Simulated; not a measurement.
Reactions of `[F][Hf]([F])([Cl])[Cl]`.

Isolated molecules relaxed with PBE0-D4/def2-TZVP; ΔE leaves out vibrations. CBS: MP2 limit from def2 TZ/QZ plus the TZ coupled-cluster correction, frozen cores. This one scheme is used for every species. Functionals use def2-TZVPP. B3LYP here is the variant with VWN-RPA as its local correlation; programs differ in this. def2 core potentials past Kr. For Br, Hf, In, W, Zr outer-core shells are correlated without core-valence functions, which leaves a few kJ/mol of doubt a bond. Scalar relativity is left out up to krypton. Each species was taken in one conformer, which may not be the lowest.

| reaction | CCSD/CBS(def2) (eV) | B3LYP-D4 (eV) | CCSD(T)/CBS(def2) (eV) |
| --- | --- | --- | --- |
| `[F][Hf]([F])([Cl])[Cl]` + CH₄ → `[CH3][Hf]([F])([F])[Cl]` + HCl | 2.05 | 2.10 | 2.05 |
| `[F][Hf]([F])([Cl])[Cl]` + `CC[SiH](O)[SiH3]` → `[CH3][Hf]([F])([F])[Cl]` + `O[SiH]([SiH3])CCl` | 2.18 | 2.16 | 2.17 |
| `[F][Hf]([F])([Cl])[Cl]` + `[NH2][Al]([F])[Br]` → `[F][Hf]([F])([F])[Cl]` + `[NH2][Al]([Cl])[Br]` | 0.04 | 0.00 | 0.04 |
| `[F][Hf]([F])([Cl])[Cl]` + `C[N](C)[W]([OH])(=[S])=[S]` → `C[N](C)[Hf]([F])([Cl])[Cl]` + `[OH][W]([F])(=[S])=[S]` | 0.77 | 0.72 | 0.79 |
| `[F][Hf]([F])([Cl])[Cl]` + `N[SiH2]CF` → `[NH2][Hf]([F])([Cl])[Cl]` + `FC[SiH2]F` | 0.18 | 0.24 | 0.19 |
| `[F][Hf]([F])([Cl])[Cl]` + `[OH][In]([OH])[Cl]` → `[F][Hf]([Cl])([Cl])[Cl]` + `[OH][In]([OH])[F]` | 0.82 | 0.84 | 0.80 |
| `[F][Hf]([F])([Cl])[Cl]` + `[NH2][AlH][SiH3]` → `[NH2][Hf]([F])([F])[Cl]` + `[SiH3][AlH][Cl]` | 0.18 | 0.21 | 0.20 |
| `[F][Hf]([F])([Cl])[Cl]` + `CC(C)[NH][Zr]([F])([F])[F]` → `CC(C)[NH][Hf]([F])([Cl])[Cl]` + `[F][Zr]([F])([F])[F]` | -0.07 | -0.06 | -0.07 |
| `[F][Hf]([F])([Cl])[Cl]` + `CC(O)(F)CO` → `[OH][Hf]([F])([Cl])[Cl]` + `CC(O)(F)CF` | 0.39 | 0.40 | 0.40 |

Largest T1 diagnostic: 0.022, for `[OH][W]([F])(=[S])=[S]`.

Wall times of runs on species here (2 to 16 atoms): PBE0-D4/def2-TZVPP single point (27 runs), 0.2 to 8.5 s each on 2 to 4 threads, plus one NVIDIA H100 GPU for 6 of the runs; PBE0-D4/def2-TZVP vibrational analysis (22 runs), 1.5 s to 3.3 min each on 2 to 4 threads, plus one NVIDIA H100 GPU for 4 of the runs. They ran on various AMD EPYC, Arm Neoverse and Intel Xeon processors (where recorded). Some hosts and some GPUs were shared with other jobs. The program was a development build.
